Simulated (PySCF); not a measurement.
## Worked example: oscillator strength and radiative lifetime

Ga(H)(OH)2(NH3) (GaH₆NO₂), SMILES N.[GaH]([OH])[OH] (of its parts, which are bonded in the computed structure), neutral, multiplicity 1.

The structure is a stationary point at TPSSh-D3(BJ)/def2-SVP. The structure was generated by enumeration; whether it is a known compound was not checked. The values are those of a single conformer.

PySCF with TDDFT-PBE0/def2-SVPD puts the first singlet state with f over 0.02 at 6.38 eV (vertical), with the transition dipole (-0.177, -0.265, 0.342) in atomic units.

**Question.** Find the oscillator strength, the wavelength and the radiative lifetime that this transition would have in vacuum if emission retraced absorption.

**Answer.** 
|μ|² = 0.2185 au, so |μ| = 1.19 D. ΔE = 6.38/27.211 = 0.2345 hartree. f = (2/3) ΔE |μ|² = 0.034 (the program prints 0.034).
λ = 1239.84/6.38 = 194 nm; ν = 51458 cm⁻¹.
Einstein's coefficient A = 0.6670 ν² f s⁻¹ (ν in cm⁻¹) = 6.0e7 s⁻¹, so τ = 1/A = 17 ns. This state is S1. The figure is the radiative limit of this one transition; relaxation, internal conversion, crossing to triplets and a medium change what is measured.
